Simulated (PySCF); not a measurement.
All values below come from PBE-D3(BJ)/def2-TZVP // B3LYP-D3(BJ)/def2-SVP in PySCF. Isolated molecules, 0 K electronic values unless said otherwise. One relaxed conformer stands for a flexible species; it need not be the lowest. Excitations are Tamm–Dancoff values on a coarser integration grid. The basis has no diffuse functions, so Rydberg states are missing or too high.

Reference species: [In(Cl)3(CH3OH)] (neutral, multiplicity 1).

```yaml
T1 excitation (TDA): 4.12 eV
S1–T1 gap (TDA): 0.29 eV
HOMO: -7.45 eV
S1 oscillator strength: 0.001
```

Changed species: [In(Cl)3(N(CH3)3)] (adduct with N(CH3)3; the reference has adduct with CH3OH).

### Question
Give the shifts of the T1 excitation (TDA), S1–T1 gap (TDA), HOMO and S1 oscillator strength.

### Answer
the T1 excitation (TDA) goes up by 0.19 eV, to 4.31 eV; the S1–T1 gap (TDA) stays essentially unchanged; the HOMO increases by 0.23 eV, to -7.22 eV; the S1 oscillator strength stays essentially unchanged.
